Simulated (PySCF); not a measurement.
Isomers of C2H3NSi. Isolated molecules, 0 K electronic values unless said otherwise. Strings in code marks are SMILES.

The brightest of the four lowest singlets (TDA) from two functionals at the same geometries (B3LYP-D3(BJ)/def2-TZVP), both in PySCF: PBE-D3(BJ)/def2-TZVP and B3LYP-D3(BJ)/def2-TZVP. B3LYP has the VWN-RPA correlation part, as in Gaussian. Excitations are Tamm–Dancoff values on a coarser integration grid. The brightest singlet is picked separately for each functional, so it can be a different state in each. The basis has no diffuse functions, so Rydberg states are missing or too high.

```csv
species,PBE-D3(BJ)/def2-TZVP (eV)
`C#CN=[SiH2]`,4.73
`C=[SiH]C#N`,5.08
`[H]/N=[SiH]/C#C`,5.05
```

**Question.** What does B3LYP-D3(BJ)/def2-TZVP give for each?

**Answer.** 
- `C#CN=[SiH2]`: 4.00
- `C=[SiH]C#N`: 5.15
- `[H]/N=[SiH]/C#C`: 5.12
For `C#CN=[SiH2]` the brightest is the third singlet in PBE but the second in B3LYP, so the large drop is a change of state, not a shift of one excitation: PBE's second singlet lies at 3.88 eV, slightly below B3LYP's. For `C=[SiH]C#N` it is the second singlet in both. For `[H]/N=[SiH]/C#C` it is the fourth in PBE and the third in B3LYP, so these two values needn't belong to one state either.
